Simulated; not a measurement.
Values are calculated unless marked as measured or tabulated.
All-electron atom: the uranium ion U3+ in [Rn] 5f3. Level of theory: Dirac Kohn-Sham, Slater X-alpha with alpha = 0.674, spin-unpolarised, spherical densities, finite nucleus; open shells fill j = l - 1/2 first; Fermi nuclear charge, rms radius 5.8571 fm (a radial shooting solver on a logarithmic mesh with Libxc functionals).

Radial electron density D(r) = 4 pi r^2 rho(r):

r (bohr),D(r) (e/bohr)
0.000849,18.39
0.0009883,22.51
0.001141,27.15
0.001318,32.58
0.001535,39.27
0.001772,46.58
0.002063,55.35
0.002383,64.65
0.002774,75.40
0.003204,86.28
0.0037,97.53
0.004307,109.4
0.004974,119.9
0.005791,129.7
0.006688,136.8
0.007723,141.3
0.008991,142.7
0.01038,140.8
0.01209,136.3
0.01396,130.9
0.01612,126.5
0.01877,125.3
0.02168,129.3
0.02524,139.6
0.02914,153.4
0.03393,168.0
0.03918,176.8
0.04525,176.9
0.05268,167.2
0.06084,153.8
0.07083,144.3
0.0818,146.4
0.09447,158.4
0.11,171.1
0.127,170.1
0.1479,150.5
0.1708,124.3
0.1988,107.3
0.2296,109.7
0.2651,120.9
0.3087,122.8
0.3565,106.1
0.415,77.42
0.4793,54.73
0.5535,43.40
0.6444,39.35
0.7442,35.56
0.8663,28.63
1,21.37
1.155,15.85
1.345,12.20
1.553,9.654
1.808,7.008
2.089,4.538
2.431,2.410
2.808,1.098
3.243,0.4097
3.775,0.1147
4.36,0.02724
5.076,0.004649
5.862,0.0006862

D(r) has 4 maxima, at r = 0.00885, 0.0421, 0.117, 0.292 bohr, and minima at 0.0180, 0.0743, 0.209 bohr, inside which lie 2.07, 10.91, 30.16 electrons.

Cost: the calculation behind this needed 0.17 s on one thread (processor not recorded).
